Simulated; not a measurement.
The numbers below are computed, except where a source is named.
Ra5+, configuration [Hg] 6p3.

Level of theory: scalar-relativistic Kohn-Sham, PBE, spin-unpolarised, spherical densities, point nucleus (a radial shooting solver on a logarithmic mesh with Libxc functionals).

Energy parts (hartree):
| part | energy |
|---|---|
| total | -24968.8231 |
| kinetic | 28891.8151 |
| electron-nucleus | -62668.3525 |
| Hartree | 9242.3386 |
| exchange-correlation | -434.6242 |

Orbitals (lengths in bohr, moments of r in powers of bohr; <r^-3> diverges for s and p1/2; r(max) is where P^2 peaks):
orbital  occ.  eigenvalue (hartree)       <r^4>    r(max)  <r^-3>
1s          2             -3832.822   2.466e-07  0.008771       -
2s          2             -705.9311  0.00003451   0.05161       -
2p          6             -594.7949  0.00003024   0.04364   39440
3s          2             -176.5371    0.001224    0.1458       -
3p          6             -145.3313    0.001420    0.1476    9402
3d         10             -116.4759    0.001092    0.1204    1084
4s          2             -44.74143     0.02545    0.3258       -
4p          6             -34.53541     0.03483    0.3463    2409
4d         10             -23.66044     0.04476    0.3502   250.6
4f         14             -11.90722     0.05744    0.3080   54.36
5s          2             -10.78549      0.5020    0.6882       -
5p          6              -7.73563      0.8347    0.7648   528.9
5d         10              -4.39727       1.867    0.8792   42.96
6s          2              -3.02227       11.23     1.486       -
6p          3              -2.25162       22.03     1.743   97.66

The highest occupied level is 6p at -61.270 eV. For comparison, the ionisation energy in NIST's Atomic Spectra Database is 64 eV (theoretical). In exact Kohn-Sham theory the highest level is minus the ionisation energy, but local and semilocal functionals leave it too shallow, through self-interaction and a potential that decays too fast; potentials with the right tail come closer. The density falls to 0.001 e/bohr^3 at r = 3.39 bohr. Summed over all electrons, <r^2> = 40.26 bohr^2, which gives a Langevin (diamagnetic) susceptibility term of -31.9 x 10^-6 cm^3/mol.

Beside tabulated values, note that spin-unpolarised runs miss the spin-polarisation part of the exchange energy of open shells, and scalar-relativistic runs lack spin-orbit coupling.

The calculation behind this took 0.18 s of wall time on one thread (processor not recorded).
